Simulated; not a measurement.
Cost and error against full CI for [AlH2]+ (multiplicity 1, 62 basis functions): one start relaxed (with any descent from a saddle) and its vibrations computed at each level with the program in cc-pVTZ; correlated levels with the program's default frozen cores. Costs are ratios of processor time on one shared machine, given to one figure, and levels within a factor of 2 count as equal; they include the program's searches for a lower electronic state, finite-difference vibrations and, for the cheapest levels, a share of start-up time; FCI started from a pre-relaxed geometry, so its cost is a lower bound. The cheapest run took about 6 core-seconds; the ratios of the correlated levels grow steeply with the size of the molecule.

End geometry at FCI (restricted):

```xyz
3

Al     0.0000     0.0000     0.0000
H      0.2997    -1.5108     0.1916
H     -0.2997     1.5108    -0.1916
```
Charge +1, spin multiplicity 1.

```tsv
level	relative cost	geometry steps
HF	1	3
MP2	2	5
B3LYP (VWN5)	3	5
CCSD(T)	9	5
FCI	40	2
```

**Question.** With a budget of 5 times the cheapest level, which comes closest to FCI in the wavenumbers?

**Answer.** B3LYP (VWN5), 3 cm⁻¹ away on average. B3LYP (VWN5), MP2, HF fit the budget; CCSD(T), FCI does not.

```tsv
level	relative cost	geometry steps	largest bond-length error (Å)	mean absolute wavenumber error, modes matched by rank (cm⁻¹)
HF	1	3	0.011	66
MP2	2	5	0.009	37
B3LYP (VWN5)	3	5	0.002	3
CCSD(T)	9	5	0.000	2
FCI	40	2	zero by definition	zero by definition
```

Full CI is exact within this basis and frozen core, and small bases are far from the limit.

FCI: Full CI is exact only within this basis and frozen core, and gives the lowest state of the symmetry of its starting determinant.
